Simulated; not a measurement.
Species: Lr3+. Configuration: [Hg] 5f14 6p5 7s1 (not the ground configuration). Calculated with a radial shooting solver on a logarithmic mesh with Libxc functionals: Dirac Kohn-Sham, PBE, spin-unpolarised, spherical densities, finite nucleus; open shells fill j = l - 1/2 first; Fermi nuclear charge, rms radius 5.95 fm (estimated from 0.836 A^(1/3) + 0.57 fm).

Normalised radial functions P(r) = r R(r) (large component), r in bohr:

```
   r/bohr * 5d5/2, o 6p3/2, + 5f5/2 (the largest magnitude, 1.38, reaches the edge; | marks zero, & curves that meet)
 0.000487                             &
0.0006653                             &
 0.000909                             &
 0.001232                             &
 0.001683                             &
 0.002299                             &
 0.003141                             &
 0.004291                             &
 0.005862                             &o
 0.007945                             &o
  0.01085                             & o
  0.01483                             +* o
  0.02026                             + *o
  0.02768                             +  *o
  0.03781                             |+ o  *
  0.05124                             |&       *
     0.07                          o  |  +       *
  0.09564                        o    |     +   *
   0.1307                          o  | *      +
   0.1785                   *         |   o       +
   0.2439             *               |      o  +
   0.3305                       *     |o+
   0.4515                   + o       |              *
   0.6168         +            o      |                          *
   0.8427        +                    |     o               *
    1.151             +               |          *     o
     1.56                   +         |  *              o
    2.131                         +   |*         o
    2.912                            +*   o
    3.978                             &o
    5.435                             &
    7.425                             &
```

5d5/2: eigenvalue -180.74 eV, 2 radial nodes at r = 0.137, 0.363 bohr, <r> = 0.715 bohr, 90 % of the charge inside 1.04 bohr. 6p3/2: eigenvalue -54.979 eV, 4 radial nodes at r = 0.0541, 0.151, 0.340, 0.749 bohr, <r> = 1.54 bohr, 90 % of the charge inside 2.21 bohr. 5f5/2: eigenvalue -43.283 eV, 1 radial node at r = 0.347 bohr, <r> = 0.960 bohr, 90 % of the charge inside 1.51 bohr.

Time and hardware: the calculation behind this took 0.22 s of wall time on one thread of Arm Neoverse V1. The host was shared, so the time is rough.
